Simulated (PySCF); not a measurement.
Field gradients from PBE0/pcSseg-1 densities (PySCF, non-relativistic) at GFN2-xTB geometries, isolated species, one conformer each; χzz is the principal value of largest magnitude, with Q(14N) = 0.02044 b, Q(35Cl) = −0.0817 b, Q(17O) = −0.0256 b. GFN2-xTB bond lengths can be off by several hundredths of an ångström, more for odd bonds, and the gradients follow them. These gradients aren't converged with respect to the basis.

(1) These 14N couplings (χzz in MHz, η) are listed in rising order: (-5.431, 0.31); (-5.072, 0.05); (-4.522, 0.33); (-2.912, 0.58); (3.779, 0.52). Assign them to: the silicon-bound nitrogen of `N[SiH2]CC[SiH3]`; the silicon-bound nitrogen of `CN(C1CC1)[SiH](P)P`; the nitrile nitrogen of `CC(C)[P@@H+](C)CC#N`; N2 (nitrogen bonded to C and P) in `[CH3:1][N:2]=[P:3]1([NH:4][CH3:5])[CH2:6][CH2:7][CH2:8][CH2:9]1`; N5 (pyrrole-type nitrogen) in `[CH3:1][C:2]([CH3:3])([CH3:4])[n:5]1[cH:6][p:7][c:8]([Cl:9])[n:10]1`.

(2) These 35Cl couplings (χzz in MHz, η) are listed in rising order: (-76.87, 0.07); (-73.67, 0.10); (-64.36, 0.27); (-40.75, 0.04). Assign them to: the vinyl chlorine of `C[SiH2]/C=C(/Cl)C=O`; the chlorine bonded to C of `Cc1oc(C(=O)Cl)c(C)c1F`; the silicon-bound chlorine of `COC1=C([SiH2]Cl)C1`; the vinyl chlorine of `C=C/C(F)=C(\Cl)CF`.

(3) These 17O couplings (χzz in MHz, η) are listed in rising order: (8.865, 0.04); (9.501, 0.39); (10.86, 0.30). Assign them to: O4 (ester carbonyl oxygen) in `[CH3:1][O:2][C:3](=[O:4])[c:5]1[n:6][n:7][s:8][c:9]1[SiH3:10]`; the carbonyl oxygen of `C/C=C(\[SiH3])C(=O)Cl`; the ketone oxygen of `C[SiH2]/C=C(\Cl)C(=O)C1CC1`.

Results:

(1) -5.431 MHz, η 0.31: the silicon-bound nitrogen of `CN(C1CC1)[SiH](P)P`; -5.072 MHz, η 0.05: the nitrile nitrogen of `CC(C)[P@@H+](C)CC#N`; -4.522 MHz, η 0.33: the silicon-bound nitrogen of `N[SiH2]CC[SiH3]`; -2.912 MHz, η 0.58: N5 (pyrrole-type nitrogen) in `[CH3:1][C:2]([CH3:3])([CH3:4])[n:5]1[cH:6][p:7][c:8]([Cl:9])[n:10]1`; 3.779 MHz, η 0.52: N2 (nitrogen bonded to C and P) in `[CH3:1][N:2]=[P:3]1([NH:4][CH3:5])[CH2:6][CH2:7][CH2:8][CH2:9]1`.

(2) -76.87 MHz, η 0.07: the vinyl chlorine of `C=C/C(F)=C(\Cl)CF`; -73.67 MHz, η 0.10: the vinyl chlorine of `C[SiH2]/C=C(/Cl)C=O`; -64.36 MHz, η 0.27: the chlorine bonded to C of `Cc1oc(C(=O)Cl)c(C)c1F`; -40.75 MHz, η 0.04: the silicon-bound chlorine of `COC1=C([SiH2]Cl)C1`.

(3) 8.865 MHz, η 0.04: O4 (ester carbonyl oxygen) in `[CH3:1][O:2][C:3](=[O:4])[c:5]1[n:6][n:7][s:8][c:9]1[SiH3:10]`; 9.501 MHz, η 0.39: the carbonyl oxygen of `C/C=C(\[SiH3])C(=O)Cl`; 10.86 MHz, η 0.30: the ketone oxygen of `C[SiH2]/C=C(\Cl)C(=O)C1CC1`.

All sites together:

```tsv
nucleus	site	Vzz (au)	η	χzz (MHz)
14N	the silicon-bound nitrogen of N[SiH2]CC[SiH3]	-0.942	0.33	-4.522
14N	the silicon-bound nitrogen of CN(C1CC1)[SiH](P)P	-1.131	0.31	-5.431
14N	the nitrile nitrogen of CC(C)[P@@H+](C)CC#N	-1.056	0.05	-5.072
14N	N2 (nitrogen bonded to C and P) in [CH3:1][N:2]=[P:3]1([NH:4][CH3:5])[CH2:6][CH2:7][CH2:8][CH2:9]1	0.787	0.52	3.779
14N	N5 (pyrrole-type nitrogen) in [CH3:1][C:2]([CH3:3])([CH3:4])[n:5]1[cH:6][p:7][c:8]([Cl:9])[n:10]1	-0.606	0.58	-2.912
35Cl	the vinyl chlorine of C[SiH2]/C=C(/Cl)C=O	3.838	0.10	-73.67
35Cl	the chlorine bonded to C of Cc1oc(C(=O)Cl)c(C)c1F	3.353	0.27	-64.36
35Cl	the silicon-bound chlorine of COC1=C([SiH2]Cl)C1	2.123	0.04	-40.75
35Cl	the vinyl chlorine of C=C/C(F)=C(\Cl)CF	4.004	0.07	-76.87
17O	O4 (ester carbonyl oxygen) in [CH3:1][O:2][C:3](=[O:4])[c:5]1[n:6][n:7][s:8][c:9]1[SiH3:10]	-1.474	0.04	8.865
17O	the carbonyl oxygen of C/C=C(\[SiH3])C(=O)Cl	-1.580	0.39	9.501
17O	the ketone oxygen of C[SiH2]/C=C(\Cl)C(=O)C1CC1	-1.805	0.30	10.86
```

Timing: 12 timed runs behind this (PBE0/pcSseg-1 NMR shielding; inputs of 13 to 24 atoms) needed 21 s to 2.1 min of wall time each (median 43 s), on one thread of various AMD EPYC, Arm Neoverse and Intel Xeon processors (where recorded). Some hosts were shared with other jobs.
